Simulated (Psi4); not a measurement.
Psi4 was given this input for a Ge₃H₇⁺ cation with one Ge–H bond stretched to 2.2 times its length. The run is spin-restricted (RHF), so a spin-broken solution may lie lower:
```
memory 2 GB

molecule {
1 1
Ge    2.10517554    0.54051436   -0.10919546
Ge   -0.00563252   -0.83524461   -0.31411697
Ge   -2.08063601    0.28223317    0.41586544
H     4.38535538    0.73045635    2.44090042
H     2.73953943    1.57426415   -1.08683045
H     0.23661917   -1.17295556   -1.78334654
H     0.57347034   -2.02605648    0.44626259
H    -3.15341794   -0.74232271    0.24126009
H    -2.26261313    1.47000286   -0.47692958
H    -1.88024295    0.67012238    1.84794890
}

set {
  basis sto-3g
  stability_analysis check
  scf_type pk
}

energy('scf')
print_variables()
```

### Question
What is the computed number of basis functions (HF/STO-3G (Psi4))?

### Answer
61

### Question
Give the nuclear repulsion energy, which depends on the geometry alone.

### Answer
697.5376 Eh

### Question
Predict the total energy from spin-restricted HF/STO-3G.

### Answer
-6158.8872 Eh
